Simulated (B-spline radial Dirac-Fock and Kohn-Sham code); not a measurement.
# 2p3/2 emission of Hs²⁺

System: the Hs²⁺ ion, 1s2 2s2 2p6 3s2 3p6 3d10 4s2 4p6 4d10 4f14 5s2 5p6 5d10 5f14 6s2 6p6 6d5 7s1 (predicted ground configuration).

Model: one-electron (LDA, Dirac) transition rates at Dirac-Fock energies. Program: an atomic code on a B-spline grid.

```
 line  multipole  energy (eV)  width (meV)  share (%)
L3-M1         E1      15693.7          429       5.68
L3-M2         E2      16185.2         5.79     0.0767
L3-M3         E2      18289.7         5.55     0.0735
L3-M4         E1      19035.7          553       7.34
L3-M5         E1      19408.4         4850       64.2
L3-N1         E1      22356.8          111       1.47
L3-N3         E2      23186.1         1.61     0.0213
L3-N4         E1      23548.1          118       1.56
L3-N5         E1      23648.0         1110       14.7
L3-N6         E2      24125.2         2.69     0.0356
L3-N7         E2      24153.3         14.5      0.192
L3-O1         E1      24327.1         32.0      0.425
L3-O4         E1      24743.3         27.4      0.363
L3-O5         E1      24767.1          259       3.43
L3-P1         E1            –         7.32     0.0970
L3-O7         E2      24948.8         2.83     0.0376
L3-P4         E1      24988.2         1.55     0.0206
L3-P5         E1      24990.2         14.1      0.186
```

The listed lines hold 100.0 % of the radiative rate. A dash stands for an energy that rests on an unreliable hole state. The radiative width is 7.54 eV in the length form and 7.66 eV in the velocity form; the two differ because the transition energies are not eigenvalue differences of the potential that gave the orbitals.

Values without a named source are computed, but for edge energies of neutral atoms, which are taken from tables.
